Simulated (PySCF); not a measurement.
Isomers of C4H9ClO3Si.

All values: PBE0/pcSseg-1 (PySCF) at GFN2-xTB geometries, gas phase, one conformer each.

Question: Rank by the highest IAO charge on any atom, lowest value first.
A. `[CH3:1][O:2][Si:3]1([Cl:4])[CH2:5][O:6][CH2:7][O:8][CH2:9]1` with C1–O2–Si3–Cl4 53°, O2–Si3–C5–O6 84°, Si3–C5–O6–C7 54°, C5–O6–C7–O8 -74°, O6–C7–O8–C9 76°
B. `[CH3:1][O:2][C@@H:3]1[CH2:4][O:5][Si@H:6]([CH2:7][Cl:8])[O:9]1` with C1–O2–C3–C4 -179°, O5–Si6–C7–Cl8 163°, O2–C3–C4–O5 -99°, C3–C4–O5–Si6 -19°, C4–O5–Si6–C7 130°, O5–Si6–O9–C3 5°
C. `[CH3:1][C@@H:2]([O:3][CH:4]=[O:5])[Si@H:6]([OH:7])[CH2:8][Cl:9]` with C1–C2–O3–C4 101°, C2–O3–C4–O5 4°, C1–C2–Si6–O7 80°, C2–Si6–O7–H -164°, C2–Si6–C8–Cl9 145°
D. `[CH3:1][CH2:2][O:3][Si:4]([OH:5])([OH:6])/[CH:7]=[CH:8]/[Cl:9]` with C1–C2–O3–Si4 61°, C2–O3–Si4–O5 40°, O3–Si4–O5–H 160°, O3–Si4–O6–H 30°, O3–Si4–C7–C8 -121°
E. `[CH3:1][O:2][C@@:3]1([CH3:4])[CH2:5][O:6][Si@@H:7]([Cl:8])[O:9]1` with C1–O2–C3–C4 64°, O2–C3–C5–O6 100°, C3–C5–O6–Si7 15°, C5–O6–Si7–Cl8 -127°, O6–Si7–O9–C3 -4°
F. `[CH3:1][O:2][C@@H:3]1[C@@H:4]([Cl:5])[C@H:6]1[O:7][SiH2:8][OH:9]` with C1–O2–C3–C4 154°, C4–C6–O7–Si8 -82°, C6–O7–Si8–O9 51°, O7–Si8–O9–H 39°

Answer: C (+1.121 e), F (+1.205 e), A (+1.223 e), E (+1.313 e), B (+1.338 e), D (+1.593 e).

Question: Rank by the lowest IAO charge on any atom, lowest value first.
A. `[CH3:1][O:2][C@@H:3]1[C@@H:4]([Cl:5])[C@@H:6]1[O:7][SiH2:8][OH:9]` with C1–O2–C3–C4 -82°, C4–C6–O7–Si8 -139°, C6–O7–Si8–O9 50°, O7–Si8–O9–H 14°
B. `[CH3:1][O:2][C@@:3]1([CH3:4])[CH2:5][O:6][Si@H:7]([Cl:8])[O:9]1` with C1–O2–C3–C4 63°, O2–C3–C5–O6 105°, C3–C5–O6–Si7 -1°, C5–O6–Si7–Cl8 126°, O6–Si7–O9–C3 -19°
C. `[CH3:1][O:2][C@@H:3]1[C@@H:4]([Cl:5])[C@H:6]1[O:7][SiH2:8][OH:9]` with C1–O2–C3–C4 154°, C4–C6–O7–Si8 -82°, C6–O7–Si8–O9 51°, O7–Si8–O9–H 39°
D. `[CH3:1][O:2][Si:3]1([Cl:4])[CH2:5][O:6][CH2:7][O:8][CH2:9]1` with C1–O2–Si3–Cl4 53°, O2–Si3–C5–O6 84°, Si3–C5–O6–C7 54°, C5–O6–C7–O8 -74°, O6–C7–O8–C9 76°

Answer: A (-0.809 e), C (-0.793 e), B (-0.658 e), D (-0.622 e).

Question: Rank by dipole moment, lowest first.
A. `[CH3:1][O:2][C@@:3]1([CH3:4])[CH2:5][O:6][Si@H:7]([Cl:8])[O:9]1` with C1–O2–C3–C4 63°, O2–C3–C5–O6 105°, C3–C5–O6–Si7 -1°, C5–O6–Si7–Cl8 126°, O6–Si7–O9–C3 -19°
B. `[Cl:1][CH2:2][Si@H:3]1[O:4][CH2:5][CH2:6][O:7][CH2:8][O:9]1` with Cl1–C2–Si3–O4 129°, C2–Si3–O4–C5 168°, Si3–O4–C5–C6 -46°, O4–C5–C6–O7 65°, C5–C6–O7–C8 -105°
C. `[CH3:1][O:2][C@@H:3]1[C@@H:4]([Cl:5])[C@H:6]1[O:7][SiH2:8][OH:9]` with C1–O2–C3–C4 154°, C4–C6–O7–Si8 -82°, C6–O7–Si8–O9 51°, O7–Si8–O9–H 39°
D. `[CH3:1][O:2][C@@H:3]1[C@@H:4]([Cl:5])[C@@H:6]1[O:7][SiH2:8][OH:9]` with C1–O2–C3–C4 -82°, C4–C6–O7–Si8 -139°, C6–O7–Si8–O9 50°, O7–Si8–O9–H 14°
E. `[CH3:1][O:2][C@@:3]1([CH3:4])[CH2:5][O:6][Si@@H:7]([Cl:8])[O:9]1` with C1–O2–C3–C4 64°, O2–C3–C5–O6 100°, C3–C5–O6–Si7 15°, C5–O6–Si7–Cl8 -127°, O6–Si7–O9–C3 -4°
F. `[CH3:1][O:2][Si:3]1([Cl:4])[CH2:5][O:6][CH2:7][O:8][CH2:9]1` with C1–O2–Si3–Cl4 53°, O2–Si3–C5–O6 84°, Si3–C5–O6–C7 54°, C5–O6–C7–O8 -74°, O6–C7–O8–C9 76°

Answer: F (1.52 D), C (1.93 D), A (2.15 D), E (2.35 D), D (2.54 D), B (3.91 D).

All values together:

```tsv
SMILES	μ (D)	HOMO (eV)	LUMO (eV)	lowest IAO charge (e)	highest IAO charge (e)	lowest Hirshfeld charge (e)	highest Hirshfeld charge (e)
CO[C@@H]1CO[Si@H](CCl)O1	2.17	-7.97	0.45	-0.652 (O)	+1.338 (Si)	-0.241 (O)	+0.467 (Si)
ClC[Si@H]1OCCOCO1	3.91	-7.88	0.92	-0.653 (O)	+1.310 (Si)	-0.234 (O)	+0.438 (Si)
CO[C@@H]1[C@@H](Cl)[C@@H]1O[SiH2]O	2.54	-7.58	0.45	-0.809 (O)	+1.217 (Si)	-0.323 (O)	+0.448 (Si)
C[C@@H](OC=O)[Si@H](O)CCl	2.74	-7.91	-0.36	-0.813 (O)	+1.121 (Si)	-0.317 (O)	+0.369 (Si)
CO[C@@H]1O[SiH2]OC[C@H]1Cl	2.47	-8.00	0.82	-0.649 (O)	+1.204 (Si)	-0.233 (O)	+0.443 (Si)
CO[Si]1(Cl)COCOC1	1.52	-6.99	1.01	-0.622 (O)	+1.223 (Si)	-0.220 (O)	+0.418 (Si)
CO[C@@]1(C)CO[Si@H](Cl)O1	2.15	-7.98	0.91	-0.658 (O)	+1.315 (Si)	-0.242 (O)	+0.452 (Si)
CO[C@@H]1[C@@H](Cl)[C@H]1O[SiH2]O	1.93	-7.36	0.49	-0.793 (O)	+1.205 (Si)	-0.314 (O)	+0.441 (Si)
CO[C@@]1(C)CO[Si@@H](Cl)O1	2.35	-7.87	0.93	-0.660 (O)	+1.313 (Si)	-0.241 (O)	+0.453 (Si)
CCO[Si](O)(O)/C=C\Cl	1.42	-7.69	-0.72	-0.800 (O)	+1.592 (Si)	-0.317 (O)	+0.504 (Si)
CCO[Si](O)(O)/C=C/Cl	1.34	-7.53	-0.46	-0.805 (O)	+1.593 (Si)	-0.312 (O)	+0.517 (Si)
CO[C@@H]1COC[Si@@H](Cl)O1	1.37	-7.27	0.32	-0.653 (O)	+1.124 (Si)	-0.228 (O)	+0.402 (Si)
```

Conformers: `[CH3:1][O:2][C@@H:3]1[CH2:4][O:5][Si@H:6]([CH2:7][Cl:8])[O:9]1` with C1–O2–C3–C4 -179°, O5–Si6–C7–Cl8 163°, O2–C3–C4–O5 -99°, C3–C4–O5–Si6 -19°, C4–O5–Si6–C7 130°, O5–Si6–O9–C3 5°; `[Cl:1][CH2:2][Si@H:3]1[O:4][CH2:5][CH2:6][O:7][CH2:8][O:9]1` with Cl1–C2–Si3–O4 129°, C2–Si3–O4–C5 168°, Si3–O4–C5–C6 -46°, O4–C5–C6–O7 65°, C5–C6–O7–C8 -105°; `[CH3:1][O:2][C@@H:3]1[C@@H:4]([Cl:5])[C@@H:6]1[O:7][SiH2:8][OH:9]` with C1–O2–C3–C4 -82°, C4–C6–O7–Si8 -139°, C6–O7–Si8–O9 50°, O7–Si8–O9–H 14°; `[CH3:1][C@@H:2]([O:3][CH:4]=[O:5])[Si@H:6]([OH:7])[CH2:8][Cl:9]` with C1–C2–O3–C4 101°, C2–O3–C4–O5 4°, C1–C2–Si6–O7 80°, C2–Si6–O7–H -164°, C2–Si6–C8–Cl9 145°; `[CH3:1][O:2][C@@H:3]1[O:4][SiH2:5][O:6][CH2:7][C@H:8]1[Cl:9]` with C1–O2–C3–O4 -64°, O2–C3–O4–Si5 -77°, C3–O4–Si5–O6 -15°, O4–Si5–O6–C7 8°, Si5–O6–C7–C8 -28°; `[CH3:1][O:2][Si:3]1([Cl:4])[CH2:5][O:6][CH2:7][O:8][CH2:9]1` with C1–O2–Si3–Cl4 53°, O2–Si3–C5–O6 84°, Si3–C5–O6–C7 54°, C5–O6–C7–O8 -74°, O6–C7–O8–C9 76°; `[CH3:1][O:2][C@@:3]1([CH3:4])[CH2:5][O:6][Si@H:7]([Cl:8])[O:9]1` with C1–O2–C3–C4 63°, O2–C3–C5–O6 105°, C3–C5–O6–Si7 -1°, C5–O6–Si7–Cl8 126°, O6–Si7–O9–C3 -19°; `[CH3:1][O:2][C@@H:3]1[C@@H:4]([Cl:5])[C@H:6]1[O:7][SiH2:8][OH:9]` with C1–O2–C3–C4 154°, C4–C6–O7–Si8 -82°, C6–O7–Si8–O9 51°, O7–Si8–O9–H 39°; `[CH3:1][O:2][C@@:3]1([CH3:4])[CH2:5][O:6][Si@@H:7]([Cl:8])[O:9]1` with C1–O2–C3–C4 64°, O2–C3–C5–O6 100°, C3–C5–O6–Si7 15°, C5–O6–Si7–Cl8 -127°, O6–Si7–O9–C3 -4°; `[CH3:1][CH2:2][O:3][Si:4]([OH:5])([OH:6])/[CH:7]=[CH:8]\[Cl:9]` with C1–C2–O3–Si4 180°, C2–O3–Si4–O5 64°, O3–Si4–O5–H 143°, O3–Si4–O6–H 46°, O3–Si4–C7–C8 -56°; `[CH3:1][CH2:2][O:3][Si:4]([OH:5])([OH:6])/[CH:7]=[CH:8]/[Cl:9]` with C1–C2–O3–Si4 61°, C2–O3–Si4–O5 40°, O3–Si4–O5–H 160°, O3–Si4–O6–H 30°, O3–Si4–C7–C8 -121°; `[CH3:1][O:2][C@@H:3]1[CH2:4][O:5][CH2:6][Si@@H:7]([Cl:8])[O:9]1` with C1–O2–C3–C4 -173°, O2–C3–C4–O5 -164°, C3–C4–O5–C6 79°, C4–O5–C6–Si7 -51°, O5–C6–Si7–Cl8 -112°.

Cost: 12 timed runs behind this (PBE0/pcSseg-1 NMR shielding; inputs of 18 atoms) took 31 to 89 s of wall time each (median 63 s), on one thread of various Arm Neoverse and Intel Xeon processors. The hosts were shared, so the times are rough.
